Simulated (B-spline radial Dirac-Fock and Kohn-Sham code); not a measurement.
**Scattering functions of Es**

System: atomic einsteinium, 1s2 2s2 2p6 3s2 3p6 3d10 4s2 4p6 4d10 4f14 5s2 5p6 5d10 5f9 6s2 6p6 6d2 7s2 (an excited configuration).

Calculated with a radial finite-basis atomic code, using relativistic Hartree-Fock (Dirac-Fock) wave functions, averaged over the configuration. f₀ is the Fourier transform of the spherical electron density, S the Waller-Hartree incoherent function, and s = sin θ/λ.

```csv
s (Å⁻¹),f₀,S
0,99.000,0.000
0.09,94.275,5.134
0.11,92.476,6.578
0.13,90.604,7.971
0.15,88.701,9.335
0.17,86.790,10.678
0.2,83.931,12.634
0.24,80.168,15.091
0.28,76.505,17.381
0.32,72.993,19.558
0.38,68.092,22.668
0.44,63.685,25.574
0.52,58.547,29.101
0.6,54.130,32.317
0.7,49.405,36.053
0.82,44.630,40.185
0.96,39.997,44.558
1.12,35.613,49.039
1.31,31.262,53.608
1.53,26.988,57.860
1.78,22.918,61.730
2.08,19.127,65.671
2.43,16.114,69.742
```

f₀ starts at the number of electrons, 99, and has fallen to half at s ≈ 0.70 Å⁻¹. The sum of ⟨r²⟩ over the electrons is 96.69 bohr². It fixes the forward electron scattering factor, f_e(0) = (a₀/3)Σ⟨r²⟩ = 17.055 Å.
